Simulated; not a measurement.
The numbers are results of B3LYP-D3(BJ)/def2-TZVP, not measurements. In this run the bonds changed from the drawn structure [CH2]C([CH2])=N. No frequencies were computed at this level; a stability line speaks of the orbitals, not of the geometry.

Input:
```yaml
crystal:
  periodic: [false, false, false]
  atoms:
    - { symbol: C, position_ang: [-0.803323, -0.873727, -0.216655] }
    - { symbol: C, position_ang: [0.070381, 0.298578, 0.060995] }
    - { symbol: C, position_ang: [1.528239, 0.039009, 0.228828] }
    - { symbol: N, position_ang: [-0.336856, 1.491596, 0.163534] }
    - { symbol: H, position_ang: [-1.540134, -0.616465, -0.99271] }
    - { symbol: H, position_ang: [-1.242012, -1.258507, 0.702782] }
    - { symbol: H, position_ang: [1.679342, -0.898581, 0.773711] }
    - { symbol: H, position_ang: [1.96308, 0.047981, -0.784815] }
    - { symbol: H, position_ang: [-1.318716, 1.770117, 0.064332] }
basis:
  gaussian: { orbitals: def2-tzvp }
hamiltonian:
  xc: b3lyp
  dispersion: d3bj
relax:
  max_steps: 150
```

Output:

```
Functional definition: B3LYP
915 factors; their error is unknown
mean field evaluation 1: about -4670.7288 eV, gradient 6.1e1 eV
mean field evaluation 2: about -4641.2707 eV, gradient 1.1e2 eV
mean field evaluation 4: about -4678.4813 eV, gradient 1.4e1 eV
mean field evaluation 8: about -4679.0846 eV, gradient 3.2e-1 eV
mean field evaluation 16: about -4679.0729 eV, gradient 1.9e-3 eV
mean field -4679.07285374 eV, -171.9527557853 hartree, gradient 2.3e-5 eV, S^2 0.000000; 0 other end points of the search recorded, 0 dependent functions left out
reference -4679.07308871 eV, -171.9527644205 hartree; 15, 15 occupied and 139, 139 virtual orbitals, 915 factors
relax step   1: F+E_penalty+E_count = -4679.34470196 eV  Δ(F+E_penalty+E_count) = +0.000e0 eV  max|allowed force component| = 2.952e0 eV/Å  Δτ_max = 0.0000 Å  (33 SCF iters, accepted)
these checks for a lower state are left out or cut short: starts, cluster_reference, orbital_swaps, neighbouring_geometries, increment
915 factors; their error is unknown
mean field -4680.15012343 eV, -171.9923447162 hartree, gradient 1.1e-5 eV, S^2 0.000000; 0 other end points of the search recorded, 0 dependent functions left out
reference -4680.15036195 eV, -171.9923534817 hartree; 15, 15 occupied and 139, 139 virtual orbitals, 915 factors
relax step   2: F+E_penalty+E_count = -4680.41781494 eV  Δ(F+E_penalty+E_count) = -1.073e0 eV  max|allowed force component| = 1.859e0 eV/Å  Δτ_max = 0.1985 Å  (40 SCF iters, accepted)
these checks for a lower state are left out or cut short: starts, cluster_reference, orbital_swaps, neighbouring_geometries, increment
915 factors; their error is unknown
mean field evaluation 32: about -4681.0541 eV, gradient 5.0e-1 eV
mean field -4681.05453770 eV, -172.0255813277 hartree, gradient 1.4e-5 eV, S^2 0.000000; 0 other end points of the search recorded, 0 dependent functions left out
reference -4681.05476962 eV, -172.0255898506 hartree; 15, 15 occupied and 139, 139 virtual orbitals, 915 factors
relax step   3: F+E_penalty+E_count = -4681.32132861 eV  Δ(F+E_penalty+E_count) = -9.035e-1 eV  max|allowed force component| = 1.487e0 eV/Å  Δτ_max = 0.1999 Å  (38 SCF iters, accepted)
these checks for a lower state are left out or cut short: starts, cluster_reference, orbital_swaps, neighbouring_geometries, increment
915 factors; their error is unknown
mean field -4681.79635399 eV, -172.0528425736 hartree, gradient 7.9e-6 eV, S^2 0.000000; 0 other end points of the search recorded, 0 dependent functions left out
reference -4681.79658192 eV, -172.0528509499 hartree; 15, 15 occupied and 139, 139 virtual orbitals, 915 factors
relax step   4: F+E_penalty+E_count = -4682.04590904 eV  Δ(F+E_penalty+E_count) = -7.246e-1 eV  max|allowed force component| = 1.316e0 eV/Å  Δτ_max = 0.1946 Å  (39 SCF iters, accepted)
these checks for a lower state are left out or cut short: starts, cluster_reference, orbital_swaps, neighbouring_geometries, increment
915 factors; their error is unknown
mean field -4682.08209953 eV, -172.0633435286 hartree, gradient 7.2e-6 eV, S^2 0.000000; 0 other end points of the search recorded, 0 dependent functions left out
reference -4682.08232803 eV, -172.0633519258 hartree; 15, 15 occupied and 139, 139 virtual orbitals, 915 factors
relax step   5: F+E_penalty+E_count = -4682.33487555 eV  Δ(F+E_penalty+E_count) = -2.890e-1 eV  max|allowed force component| = 2.362e0 eV/Å  Δτ_max = 0.1948 Å  (36 SCF iters, accepted)
these checks for a lower state are left out or cut short: starts, cluster_reference, orbital_swaps, neighbouring_geometries, increment
915 factors; their error is unknown
mean field -4682.28951611 eV, -172.0709659473 hartree, gradient 9.7e-6 eV, S^2 0.000000; 0 other end points of the search recorded, 0 dependent functions left out
reference -4682.28974229 eV, -172.0709742593 hartree; 15, 15 occupied and 139, 139 virtual orbitals, 915 factors
relax step   6: F+E_penalty+E_count = -4682.53913736 eV  Δ(F+E_penalty+E_count) = -2.043e-1 eV  max|allowed force component| = 1.092e0 eV/Å  Δτ_max = 0.1287 Å  (32 SCF iters, accepted)
these checks for a lower state are left out or cut short: starts, cluster_reference, orbital_swaps, neighbouring_geometries, increment
915 factors; their error is unknown
mean field evaluation 64: about -4682.4234 eV, gradient 3.3e-4 eV
mean field -4682.42343963 eV, -172.0758875459 hartree, gradient 2.6e-5 eV, S^2 0.000000; 0 other end points of the search recorded, 0 dependent functions left out
reference -4682.42366777 eV, -172.0758959297 hartree; 15, 15 occupied and 139, 139 virtual orbitals, 915 factors
relax step   7: F+E_penalty+E_count = -4682.67316047 eV  Δ(F+E_penalty+E_count) = -1.340e-1 eV  max|allowed force component| = 5.407e-1 eV/Å  Δτ_max = 0.1996 Å  (35 SCF iters, accepted)
these checks for a lower state are left out or cut short: starts, cluster_reference, orbital_swaps, neighbouring_geometries, increment
915 factors; their error is unknown
mean field -4682.41246988 eV, -172.0754844148 hartree, gradient 2.6e-5 eV, S^2 0.000000; 0 other end points of the search recorded, 0 dependent functions left out
reference -4682.41269890 eV, -172.0754928313 hartree; 15, 15 occupied and 139, 139 virtual orbitals, 915 factors
relax step   8: F+E_penalty+E_count = -4682.66180479 eV  Δ(F+E_penalty+E_count) = +1.136e-2 eV  max|allowed force component| = 1.258e0 eV/Å  Δτ_max = 0.0995 Å  (30 SCF iters, rejected (line search))
these checks for a lower state are left out or cut short: starts, cluster_reference, orbital_swaps, neighbouring_geometries, increment
915 factors; their error is unknown
mean field -4682.43469383 eV, -172.0763011300 hartree, gradient 2.5e-5 eV, S^2 0.000000; 0 other end points of the search recorded, 0 dependent functions left out
reference -4682.43492242 eV, -172.0763095305 hartree; 15, 15 occupied and 139, 139 virtual orbitals, 915 factors
relax step   9: F+E_penalty+E_count = -4682.68401931 eV  Δ(F+E_penalty+E_count) = -1.086e-2 eV  max|allowed force component| = 7.962e-2 eV/Å  Δτ_max = 0.0479 Å  (32 SCF iters, accepted)
these checks for a lower state are left out or cut short: starts, cluster_reference, orbital_swaps, neighbouring_geometries, increment
915 factors; their error is unknown
mean field -4682.43542222 eV, -172.0763278977 hartree, gradient 2.6e-5 eV, S^2 0.000000; 0 other end points of the search recorded, 0 dependent functions left out
reference -4682.43565087 eV, -172.0763363006 hartree; 15, 15 occupied and 139, 139 virtual orbitals, 915 factors
relax step  10: F+E_penalty+E_count = -4682.68483699 eV  Δ(F+E_penalty+E_count) = -8.177e-4 eV  max|allowed force component| = 5.344e-2 eV/Å  Δτ_max = 0.0211 Å  (32 SCF iters, accepted)
these checks for a lower state are left out or cut short: starts, cluster_reference, orbital_swaps, neighbouring_geometries, increment
915 factors; their error is unknown
mean field -4682.43577996 eV, -172.0763410445 hartree, gradient 2.6e-5 eV, S^2 0.000000; 0 other end points of the search recorded, 0 dependent functions left out
reference -4682.43600850 eV, -172.0763494432 hartree; 15, 15 occupied and 139, 139 virtual orbitals, 915 factors
relax step  11: F+E_penalty+E_count = -4682.68518484 eV  Δ(F+E_penalty+E_count) = -3.479e-4 eV  max|allowed force component| = 3.920e-3 eV/Å  Δτ_max = 0.0084 Å  (32 SCF iters, accepted)
915 factors; their error is unknown
mean field evaluation 96: about -4682.4499 eV, gradient 5.3e-1 eV
mean field -4682.43577996 eV, -172.0763410445 hartree, gradient 2.6e-5 eV, S^2 0.000000; 1 other end points of the search recorded, 0 dependent functions left out
reference -4682.43600850 eV, -172.0763494432 hartree; 15, 15 occupied and 139, 139 virtual orbitals, 915 factors
Total energy: -4682.68541338 eV, -172.0855149037 hartree
Atom 0 at    -0.513496    -0.745509    -0.169611 Å, force    -0.003920    -0.001901    -0.002943 eV/Å
Atom 1 at    -0.075072     0.625748     0.112527 Å, force     0.000165     0.002181     0.002184 eV/Å
Atom 2 at     0.985788    -0.363589    -0.010751 Å, force    -0.003739     0.002378     0.001520 eV/Å
Atom 3 at    -0.322018     1.837704     0.325780 Å, force    -0.000259    -0.001236    -0.000907 eV/Å
Atom 4 at    -0.867352    -0.987475    -1.165051 Å, force    -0.000495     0.001134    -0.001108 eV/Å
Atom 5 at    -0.972647    -1.322221     0.624911 Å, force     0.001571     0.000356     0.001734 eV/Å
Atom 6 at     1.495102    -0.695880     0.886257 Å, force     0.002320     0.000284    -0.000321 eV/Å
Atom 7 at     1.599329    -0.361094    -0.904054 Å, force     0.001968    -0.000716     0.000357 eV/Å
Atom 8 at    -1.329633     2.012318     0.299993 Å, force     0.002388    -0.002479    -0.000517 eV/Å
Dipole moment:    -0.179040    -0.438778    -0.092675 e Å
```

Cost: around 40 core-seconds (rough).
